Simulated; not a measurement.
Relaxation of [RuCp2]+ (C10H10Ru⁺) with UKS r2SCAN-D4/def2-SVP.

```sh
$ dft run in.yaml --threads 4 --pin off --events-out ev --progress --plain --max-ram 6963MiB
```

```yaml
crystal:
  periodic: [false, false, false]
  atoms:
    - {symbol: Ru, position_ang: [0.000304, -0.000210, 0.000007]}
    - {symbol: C, position_ang: [0.669107, -1.006619, 1.880571]}
    - {symbol: C, position_ang: [-0.757242, -0.985355, 1.895580]}
    - {symbol: C, position_ang: [-1.173906, 0.378476, 1.867547]}
    - {symbol: C, position_ang: [-0.005063, 1.210907, 1.834969]}
    - {symbol: C, position_ang: [1.143302, 0.348328, 1.843568]}
    - {symbol: H, position_ang: [1.290366, -1.904206, 1.882960]}
    - {symbol: H, position_ang: [-1.412692, -1.857143, 1.910027]}
    - {symbol: H, position_ang: [-2.208853, 0.725622, 1.854861]}
    - {symbol: H, position_ang: [0.010724, 2.301403, 1.841062]}
    - {symbol: H, position_ang: [2.185939, 0.668002, 1.858229]}
    - {symbol: C, position_ang: [0.799335, 0.952417, -1.893294]}
    - {symbol: C, position_ang: [-0.625380, 1.037386, -1.867935]}
    - {symbol: C, position_ang: [-1.157969, -0.297158, -1.838517]}
    - {symbol: C, position_ang: [-0.048143, -1.208534, -1.843328]}
    - {symbol: C, position_ang: [1.154496, -0.428390, -1.879123]}
    - {symbol: H, position_ang: [1.493143, 1.794012, -1.906664]}
    - {symbol: H, position_ang: [-1.206344, 1.961455, -1.865493]}
    - {symbol: H, position_ang: [-2.213447, -0.571736, -1.850236]}
    - {symbol: H, position_ang: [-0.110746, -2.297299, -1.853612]}
    - {symbol: H, position_ang: [2.173061, -0.821358, -1.871158]}
basis:
  gaussian: {orbitals: def2-SVP}
total_charge: 1
magnetization: {spin_polarized: true, initial_magnetization: 3}
hamiltonian: {xc: r2scan, dispersion: d4}
scf: {lower_state_search: "off"}
output: {orbitals: {seedname: orbitals}}
relax: {f_tol: 0.03, max_steps: 70}
```

Hardware: 4 threads of Intel Xeon on a shared host. Wall time 2.5 min.

Positions (Å) and forces (eV/Å) at steps 1, 2, 3, 4, 5, 6, 7, 8, 9, 10, 11, 12, 13 of 16:

```xyz
21
step=1 energy=-13094.2001 eV
Ru    0.000    0.000    0.000   -0.029    0.034    0.000
C     0.669   -1.007    1.881   -0.195   -0.146   -0.134
C    -0.757   -0.985    1.896   -0.630   -0.131    1.787
C    -1.174    0.378    1.868   -0.357   -0.773    0.307
C    -0.005    1.211    1.835    0.737    0.127    0.523
C     1.143    0.348    1.844    0.130    0.623    1.039
H     1.290   -1.904    1.883    0.022   -0.015   -0.016
H    -1.413   -1.857    1.910   -0.002    0.001    0.010
H    -2.209    0.726    1.855   -0.016    0.015   -0.014
H     0.011    2.301    1.841   -0.018    0.025   -0.017
H     2.186    0.668    1.858    0.022   -0.009    0.001
C     0.799    0.952   -1.893    0.599    0.141   -1.807
C    -0.625    1.037   -1.868    0.258    0.178    0.118
C    -1.158   -0.297   -1.839   -0.122   -0.664   -0.976
C    -0.048   -1.209   -1.843   -0.749   -0.121   -0.602
C     1.154   -0.428   -1.879    0.363    0.730   -0.254
H     1.493    1.794   -1.907    0.002   -0.002   -0.010
H    -1.206    1.961   -1.865   -0.022    0.016    0.018
H    -2.213   -0.572   -1.850   -0.023    0.010    0.002
H    -0.111   -2.297   -1.854    0.015   -0.025    0.012
H     2.173   -0.821   -1.871    0.015   -0.015    0.013
21
step=2 energy=-13094.7686 eV
Ru   -0.001    0.001    0.000   -0.019    0.015    0.001
C     0.651   -1.017    1.926   -0.251   -0.079    0.437
C    -0.774   -0.995    2.094   -0.118    0.023   -0.097
C    -1.187    0.358    1.946   -0.132   -0.472    0.296
C    -0.013    1.197    1.917    0.432    0.000    0.009
C     1.131    0.342    1.957   -0.119    0.274   -0.253
H     1.273   -1.914    1.898    0.019    0.019    0.091
H    -1.429   -1.867    2.103   -0.012   -0.014    0.058
H    -2.222    0.707    1.908    0.009    0.038    0.087
H     0.000    2.289    1.894   -0.027   -0.004    0.048
H     2.175    0.660    1.952    0.007   -0.015    0.008
C     0.816    0.963   -2.092    0.085   -0.002    0.089
C    -0.606    1.047   -1.914    0.294    0.092   -0.442
C    -1.145   -0.291   -1.947    0.114   -0.308    0.221
C    -0.041   -1.195   -1.931   -0.416    0.009    0.029
C     1.168   -0.409   -1.955    0.141    0.441   -0.292
H     1.510    1.804   -2.100    0.011    0.015   -0.055
H    -1.188    1.971   -1.881   -0.023   -0.018   -0.087
H    -2.202   -0.563   -1.938   -0.006    0.018   -0.011
H    -0.101   -2.285   -1.915    0.024    0.002   -0.047
H     2.186   -0.803   -1.922   -0.012   -0.035   -0.092
21
step=3 energy=-13094.8515 eV
Ru   -0.003    0.003    0.000   -0.016    0.016   -0.003
C     0.633   -1.025    1.979   -0.104   -0.105    0.168
C    -0.792   -1.010    2.138    0.125    0.120   -0.069
C    -1.198    0.342    1.997   -0.121   -0.166    0.171
C    -0.020    1.185    1.941    0.084    0.019   -0.085
C     1.120    0.335    1.963   -0.133   -0.045   -0.139
H     1.260   -1.922    1.996   -0.001    0.042   -0.019
H    -1.447   -1.881    2.178    0.023    0.015    0.043
H    -2.232    0.699    2.006    0.049    0.025   -0.012
H    -0.011    2.277    1.936   -0.035   -0.013    0.002
H     2.166    0.650    1.952   -0.001   -0.030    0.018
C     0.833    0.978   -2.137   -0.142   -0.112    0.071
C    -0.589    1.055   -1.968    0.129    0.103   -0.183
C    -1.134   -0.286   -1.955    0.116    0.022    0.134
C    -0.033   -1.184   -1.952   -0.068   -0.011    0.096
C     1.179   -0.392   -2.005    0.136    0.154   -0.164
H     1.526    1.820   -2.175   -0.022   -0.014   -0.043
H    -1.177    1.978   -1.979   -0.004   -0.042    0.019
H    -2.191   -0.555   -1.944    0.001    0.032   -0.015
H    -0.088   -2.274   -1.951    0.035    0.011   -0.003
H     2.196   -0.793   -2.020   -0.051   -0.020    0.012
21
step=4 energy=-13094.8692 eV
Ru   -0.005    0.006    0.000   -0.017    0.018   -0.001
C     0.621   -1.037    1.999    0.012   -0.038    0.017
C    -0.801   -1.017    2.163    0.019    0.043    0.016
C    -1.207    0.331    2.024   -0.068   -0.034    0.054
C    -0.028    1.175    1.940   -0.045    0.011   -0.065
C     1.109    0.323    1.955   -0.023   -0.097   -0.074
H     1.248   -1.932    2.017   -0.002    0.033   -0.017
H    -1.455   -1.888    2.238    0.026    0.028    0.002
H    -2.239    0.692    2.045    0.037    0.010   -0.016
H    -0.022    2.267    1.933   -0.018   -0.007    0.003
H     2.155    0.633    1.944    0.004   -0.017    0.004
C     0.840    0.986   -2.163   -0.029   -0.041   -0.020
C    -0.578    1.065   -1.992   -0.001    0.030   -0.026
C    -1.121   -0.276   -1.950    0.019    0.090    0.071
C    -0.021   -1.174   -1.947    0.056   -0.011    0.070
C     1.189   -0.379   -2.029    0.079    0.028   -0.042
H     1.530    1.828   -2.236   -0.026   -0.028   -0.003
H    -1.168    1.985   -2.008   -0.001   -0.034    0.017
H    -2.180   -0.543   -1.938   -0.004    0.017   -0.005
H    -0.072   -2.264   -1.941    0.019    0.007   -0.003
H     2.205   -0.783   -2.052   -0.038   -0.008    0.017
21
step=5 energy=-13094.8744 eV
Ru   -0.010    0.011    0.000   -0.026    0.027   -0.004
C     0.612   -1.045    2.000    0.040    0.009   -0.038
C    -0.807   -1.020    2.179   -0.047   -0.018    0.022
C    -1.214    0.326    2.039    0.010    0.013    0.014
C    -0.035    1.168    1.934   -0.056    0.005   -0.033
C     1.101    0.313    1.941    0.020   -0.057   -0.012
H     1.239   -1.940    2.012    0.000    0.010   -0.004
H    -1.460   -1.889    2.270    0.014    0.016   -0.009
H    -2.244    0.690    2.062    0.012    0.004   -0.004
H    -0.030    2.259    1.927   -0.002    0.001    0.003
H     2.149    0.618    1.924    0.002   -0.002    0.002
C     0.844    0.990   -2.181    0.050    0.017   -0.022
C    -0.571    1.071   -2.001   -0.037   -0.025    0.026
C    -1.113   -0.270   -1.940   -0.015    0.053    0.014
C    -0.010   -1.167   -1.934    0.059   -0.011    0.039
C     1.198   -0.371   -2.036    0.003   -0.014   -0.004
H     1.531    1.833   -2.273   -0.015   -0.017    0.009
H    -1.164    1.989   -2.018   -0.002   -0.010    0.003
H    -2.172   -0.534   -1.926   -0.003    0.001   -0.003
H    -0.057   -2.257   -1.923    0.003    0.000   -0.002
H     2.214   -0.775   -2.056   -0.012   -0.003    0.005
21
step=6 energy=-13094.8761 eV
Ru   -0.018    0.020    0.000   -0.051    0.048   -0.001
C     0.608   -1.048    1.989    0.043    0.025   -0.033
C    -0.810   -1.021    2.181   -0.055    0.010    0.001
C    -1.216    0.326    2.049    0.025   -0.016    0.011
C    -0.037    1.166    1.932   -0.020   -0.009    0.004
C     1.099    0.309    1.932    0.025   -0.024    0.005
H     1.234   -1.943    1.992    0.000   -0.001    0.001
H    -1.463   -1.889    2.273    0.002    0.003   -0.003
H    -2.244    0.693    2.078   -0.003    0.001    0.000
H    -0.031    2.258    1.931    0.004    0.002    0.003
H     2.148    0.611    1.912    0.000    0.002   -0.003
C     0.846    0.991   -2.186    0.057   -0.017   -0.011
C    -0.570    1.071   -2.006   -0.031   -0.041    0.031
C    -1.110   -0.269   -1.937   -0.010    0.015   -0.010
C    -0.005   -1.166   -1.922    0.022   -0.002    0.000
C     1.203   -0.369   -2.032   -0.003    0.010    0.003
H     1.532    1.834   -2.280   -0.004   -0.004    0.003
H    -1.165    1.987   -2.026   -0.002    0.003   -0.003
H    -2.169   -0.535   -1.926    0.000   -0.004    0.001
H    -0.048   -2.256   -1.906   -0.002    0.000   -0.001
H     2.218   -0.772   -2.047    0.002   -0.001    0.001
21
step=7 energy=-13094.8888 eV
Ru   -0.095    0.099   -0.001   -0.210    0.121   -0.017
C     0.592   -1.059    1.905   -0.044    0.086   -0.007
C    -0.820   -1.026    2.184    0.000    0.170   -0.136
C    -1.222    0.326    2.124    0.147   -0.199   -0.014
C    -0.046    1.161    1.950    0.184   -0.084    0.111
C     1.089    0.291    1.875   -0.006    0.169    0.099
H     1.216   -1.955    1.844   -0.053    0.009    0.017
H    -1.474   -1.891    2.274   -0.047   -0.058    0.017
H    -2.243    0.704    2.204   -0.014   -0.035    0.027
H    -0.036    2.253    1.990    0.037   -0.023    0.002
H     2.141    0.584    1.827   -0.035    0.021   -0.018
C     0.861    0.988   -2.209    0.062   -0.210    0.093
C    -0.563    1.066   -2.049    0.045   -0.094    0.066
C    -1.095   -0.270   -1.940    0.073   -0.236   -0.065
C     0.023   -1.160   -1.848   -0.229    0.107   -0.147
C     1.224   -0.360   -1.990   -0.001    0.140    0.018
H     1.541    1.831   -2.318    0.046    0.051   -0.024
H    -1.167    1.974   -2.110    0.017    0.032   -0.034
H    -2.153   -0.540   -1.953    0.023   -0.025    0.012
H    -0.010   -2.251   -1.797   -0.025    0.028    0.014
H     2.239   -0.762   -1.962    0.031    0.031   -0.014
21
step=8 energy=-13094.8938 eV
Ru   -0.213    0.201   -0.002    0.003   -0.242   -0.033
C     0.580   -1.062    1.792   -0.239    0.216    0.032
C    -0.822   -1.033    2.168    0.052    0.464   -0.288
C    -1.220    0.324    2.214    0.262   -0.443   -0.077
C    -0.051    1.160    1.984    0.336   -0.139    0.132
C     1.082    0.285    1.807   -0.148    0.364    0.147
H     1.201   -1.957    1.649   -0.204    0.150    0.038
H    -1.475   -1.898    2.250   -0.079   -0.101    0.027
H    -2.235    0.708    2.370    0.124   -0.126    0.034
H    -0.037    2.251    2.081    0.082   -0.124   -0.002
H     2.134    0.572    1.718   -0.105    0.040   -0.028
C     0.882    0.975   -2.212    0.064   -0.488    0.260
C    -0.553    1.055   -2.105    0.026   -0.068    0.141
C    -1.085   -0.277   -1.959    0.165   -0.460   -0.017
C     0.040   -1.158   -1.766   -0.549    0.402   -0.198
C     1.243   -0.359   -1.917    0.036    0.341   -0.082
H     1.560    1.817   -2.334    0.081    0.078   -0.041
H    -1.163    1.956   -2.229    0.088   -0.042   -0.065
H    -2.142   -0.552   -2.011    0.078   -0.036    0.005
H     0.015   -2.248   -1.667   -0.051    0.109    0.036
H     2.256   -0.761   -1.830   -0.022    0.104   -0.021
21
step=9 energy=-13094.9230 eV
Ru   -0.182    0.148   -0.002   -0.305   -0.065   -0.018
C     0.598   -1.045    1.824   -0.065    0.047   -0.052
C    -0.811   -1.024    2.152    0.038    0.319   -0.124
C    -1.215    0.329    2.181    0.180   -0.298    0.029
C    -0.043    1.169    1.984    0.172   -0.052    0.016
C     1.093    0.306    1.834   -0.076    0.163    0.124
H     1.221   -1.941    1.702   -0.162    0.151    0.048
H    -1.462   -1.895    2.227   -0.034   -0.047    0.015
H    -2.236    0.703    2.325    0.138   -0.091   -0.011
H    -0.034    2.261    2.068    0.049   -0.110   -0.016
H     2.141    0.604    1.750   -0.076    0.018   -0.005
C     0.875    0.971   -2.175    0.052   -0.340    0.075
C    -0.559    1.053   -2.080    0.008   -0.033    0.080
C    -1.098   -0.282   -1.974    0.183   -0.205   -0.014
C     0.017   -1.169   -1.813   -0.280    0.237   -0.086
C     1.227   -0.373   -1.928    0.096    0.198   -0.039
H     1.560    1.813   -2.275    0.030    0.031   -0.016
H    -1.160    1.962   -2.193    0.081   -0.068   -0.015
H    -2.155   -0.553   -2.025    0.055   -0.015    0.021
H    -0.019   -2.260   -1.729   -0.021    0.087    0.005
H     2.241   -0.778   -1.853   -0.063    0.074   -0.016
21
step=10 energy=-13094.9800 eV
Ru   -0.263    0.106   -0.001   -0.688   -0.325   -0.081
C     0.609   -1.023    1.793    0.163   -0.088   -0.049
C    -0.794   -1.015    2.144    0.086    0.249   -0.105
C    -1.202    0.331    2.211    0.082   -0.003    0.084
C    -0.040    1.180    1.983   -0.044    0.091   -0.028
C     1.095    0.332    1.805    0.027   -0.044    0.053
H     1.231   -1.918    1.656   -0.163    0.184    0.070
H    -1.437   -1.892    2.229    0.007   -0.002    0.000
H    -2.223    0.694    2.396    0.221   -0.090   -0.058
H    -0.035    2.272    2.066    0.029   -0.125   -0.017
H     2.137    0.641    1.683   -0.095   -0.004    0.011
C     0.887    0.959   -2.112   -0.016   -0.213    0.107
C    -0.552    1.047   -2.069   -0.101    0.080   -0.012
C    -1.102   -0.290   -2.021    0.243    0.177    0.039
C    -0.001   -1.178   -1.834    0.089    0.140    0.092
C     1.223   -0.388   -1.890    0.151   -0.017   -0.133
H     1.581    1.800   -2.180   -0.034   -0.022    0.009
H    -1.141    1.963   -2.203    0.108   -0.128    0.019
H    -2.159   -0.558   -2.109    0.063    0.010    0.040
H    -0.048   -2.268   -1.755    0.003    0.077   -0.022
H     2.235   -0.796   -1.793   -0.132    0.056   -0.017
21
step=11 energy=-13095.1549 eV
Ru   -0.407   -0.018   -0.001   -0.845   -0.257   -0.134
C     0.620   -1.005    1.780    0.266   -0.132   -0.078
C    -0.771   -0.996    2.168    0.296   -0.009   -0.180
C    -1.181    0.346    2.243    0.061    0.472   -0.067
C    -0.037    1.194    1.933   -0.286    0.044   -0.007
C     1.093    0.354    1.731    0.091   -0.260    0.025
H     1.240   -1.901    1.651   -0.125    0.151    0.070
H    -1.407   -1.876    2.292    0.053    0.042    0.003
H    -2.195    0.702    2.468    0.220   -0.061   -0.072
H    -0.035    2.288    1.985   -0.002   -0.112   -0.058
H     2.125    0.671    1.548   -0.140   -0.030    0.011
C     0.898    0.958   -1.989   -0.181   -0.247    0.089
C    -0.545    1.046   -2.029   -0.198    0.018   -0.011
C    -1.097   -0.294   -2.083    0.235    0.657    0.192
C    -0.010   -1.188   -1.878    0.567   -0.016    0.236
C     1.221   -0.401   -1.852    0.039   -0.163   -0.065
H     1.596    1.802   -1.992   -0.121   -0.113    0.040
H    -1.122    1.969   -2.166    0.093   -0.132    0.052
H    -2.150   -0.559   -2.229    0.082    0.035    0.028
H    -0.065   -2.280   -1.843    0.034    0.089   -0.074
H     2.229   -0.814   -1.737   -0.139    0.023    0.000
21
step=12 energy=-13095.3141 eV
Ru   -0.566   -0.123    0.002   -0.096    0.212   -0.134
C     0.636   -0.996    1.747    0.155   -0.048   -0.070
C    -0.744   -0.978    2.160    0.171   -0.231   -0.126
C    -1.157    0.366    2.221   -0.045    0.458   -0.094
C    -0.033    1.203    1.852   -0.282   -0.061    0.019
C     1.094    0.361    1.641    0.108   -0.250    0.082
H     1.254   -1.894    1.640   -0.086    0.102    0.009
H    -1.372   -1.858    2.330    0.066    0.064    0.039
H    -2.164    0.722    2.471    0.155   -0.035   -0.044
H    -0.031    2.297    1.868   -0.020   -0.082   -0.103
H     2.115    0.680    1.415   -0.117   -0.024   -0.039
C     0.892    0.953   -1.851   -0.184   -0.242   -0.016
C    -0.548    1.047   -1.959   -0.234   -0.043    0.024
C    -1.089   -0.287   -2.097   -0.001    0.504    0.176
C    -0.008   -1.192   -1.880    0.473   -0.171    0.182
C     1.218   -0.411   -1.785   -0.055   -0.102    0.014
H     1.590    1.796   -1.804   -0.124   -0.122    0.087
H    -1.114    1.975   -2.096    0.065   -0.101    0.070
H    -2.133   -0.548   -2.302    0.110    0.037   -0.040
H    -0.063   -2.285   -1.909    0.040    0.123   -0.072
H     2.222   -0.827   -1.662   -0.100    0.009    0.036
21
step=13 energy=-13095.3691 eV
Ru   -0.641   -0.131   -0.004    0.143   -0.023    0.101
C     0.648   -1.001    1.697    0.031    0.165    0.084
C    -0.723   -0.967    2.131   -0.031   -0.174    0.065
C    -1.135    0.386    2.176   -0.029    0.107    0.016
C    -0.022    1.203    1.766   -0.129    0.044   -0.028
C     1.104    0.349    1.566    0.157   -0.137    0.051
H     1.258   -1.900    1.594   -0.019   -0.007   -0.033
H    -1.345   -1.842    2.349    0.055    0.076    0.002
H    -2.132    0.750    2.435    0.010   -0.007    0.019
H    -0.024    2.296    1.723    0.010   -0.080   -0.011
H     2.114    0.662    1.294   -0.068   -0.011   -0.017
C     0.868    0.943   -1.734   -0.001    0.022   -0.015
C    -0.566    1.044   -1.897   -0.010    0.117   -0.061
C    -1.085   -0.282   -2.082   -0.152   -0.065   -0.173
C     0.001   -1.196   -1.851   -0.080   -0.144   -0.033
C     1.209   -0.416   -1.703    0.073    0.033   -0.032
H     1.554    1.788   -1.613   -0.084   -0.087    0.041
H    -1.131    1.971   -2.018    0.033    0.002   -0.001
H    -2.116   -0.544   -2.346    0.123    0.019   -0.021
H    -0.044   -2.287   -1.939   -0.006    0.138    0.027
H     2.208   -0.828   -1.545   -0.026    0.013    0.019
```

In the def2 sets Ru takes a core potential; there is no spin–orbit coupling. The relaxation made no stability test and no search for a lower SCF solution. At r2SCAN-D4/def2-SVP a doublet of charge 1 lies 1.76 eV below the quartet, each at its own geometry.
